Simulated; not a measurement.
**Redistribution: C2HBrF2 + CBr2ClF → C2HF3 + CBr3Cl**

Species: C2HBrF2 `F/C=C(\F)Br`, singlet; CBr2ClF (dibromochlorofluoromethane) `FC(Cl)(Br)Br`, singlet; C2HF3 (trifluoroethylene) `FC=C(F)F`, singlet; CBr3Cl (tribromochloromethane) `ClC(Br)(Br)Br`, singlet. The partners trade Br for F; both sit on C, so the bond types are kept.

Shapes, held fixed at every level: PBE0-D4/def2-TZVP. Programs: an electronic-structure code. Electronic energies: no zero-point or thermal term.

```
               level                   kind  ΔE (kJ/mol)  less CCSD(T)/def2-TZVPP
       HF/def2-TZVPP           Hartree–Fock        +20.3                     +4.5
r2SCAN-D4/def2-TZVPP               meta-GGA        +26.2                    +10.4
 B3LYP-D4/def2-TZVPP          global hybrid        +19.4                     +3.6
   B2PLYP/def2-TZVPP          double hybrid        +19.2                     +3.4
      MP2/def2-TZVPP    perturbation theory         +8.6                     -7.2
     CCSD/def2-TZVPP  coupled cluster or CI        +16.0                     +0.2
  CCSD(T)/def2-TZVPP  coupled cluster or CI        +15.8                      0.0
```

The highest level, CCSD(T)/def2-TZVPP, gives ΔE = +15.8 kJ/mol; the levels span +8.6 to +26.2. The column of differences is taken from that level and isn't an error. No measured value is set beside it here. Relativity is left out for Br unless named. Correlated rows may include outer-core shells of Br, which these sets cover unevenly.

Time and hardware: 19 timed runs behind this (inputs of 5 to 6 atoms) took 1.8 s to 4.1 min of wall time each (median 10 s), on 2 to 4 threads of AMD EPYC 7R13 (where recorded), plus one NVIDIA H100 GPU for 2 of the runs. Some hosts and some GPUs were shared, and the program was a development build.
